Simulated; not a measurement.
The iron ion Fe3+, 23 electrons, occupied as [Ar] 3d5. Calculated with a radial shooting solver on a logarithmic mesh with Libxc functionals: Dirac Kohn-Sham, Wu-Cohen GGA, spin-unpolarised, spherical densities, finite nucleus; open shells fill j = l - 1/2 first; Fermi nuclear charge, rms radius 3.7377 fm.

Spin-orbit splittings of the eigenvalues, e(l+1/2) - e(l-1/2), with zeta = 2 splitting/(2l+1) and mean radii in bohr:

| shell | occ. | splitting (eV) | zeta (eV) | <r> j=l-1/2 | <r> j=l+1/2 |
|---|---|---|---|---|---|
| 2p | 6 | 12.48 | 8.321 | 0.2335 | 0.2365 |
| 3p | 6 | 1.585 | 1.057 | 0.8394 | 0.8482 |
| 3d | 5 | 0.1785 | 0.07139 | 0.9857 | 0.9893 |

Timing: the run behind this took 0.11 s of wall time on one thread (processor not recorded).
